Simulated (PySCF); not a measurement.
Cartesian coordinates in Å; atom numbers follow the order of the lines, from 1:
```xyz
4

Au   -0.0057    0.0011   -0.6452
C     0.0088   -0.0005    1.2665
O     0.0181   -0.0020    2.3978
Br   -0.0211    0.0013   -3.0191
```

Geometry: PBE0-D3(BJ)/def2-SVP; GIAO absolute shieldings from PySCF 2.14.0 with density-fitted response routines, gas phase, scalar relativity only through the core potential, averaged over equivalent atoms.

At PBE0/pcSseg-1 (def2-TZVP on Au) (115 basis functions, 9.2 s wall time on 1 thread of an x86-64 server CPU, shared host):
```tsv
atoms	σ (ppm)
C2	20.6
O3	-14.6
Br4	2683.8
```

Estimate the result of repeating the calculation with B3LYP/pcSseg-1 (def2-TZVP on Au).

Results:


| atoms | σ at B3LYP/pcSseg-1 (def2-TZVP on Au) | change |
| --- | --- | --- |
| C2 | 18.1 | -2.5 |
| O3 | -13.3 | +1.3 |
| Br4 | 2611.5 | -72.3 |

The largest change is at Br4 (bromine bonded to Au). Cost: 115 basis functions, 9.3 s wall time on 1 thread of an x86-64 server CPU, shared host.

Au is described by an effective core potential, so it has no shielding of its own here; spin–orbit effects on the atoms bonded to it, which can be large, are absent, and the values of these neighbours are rough. Relativistic effects, spin–orbit coupling among them, are left out; they matter for Br and for the light atoms bonded to it.
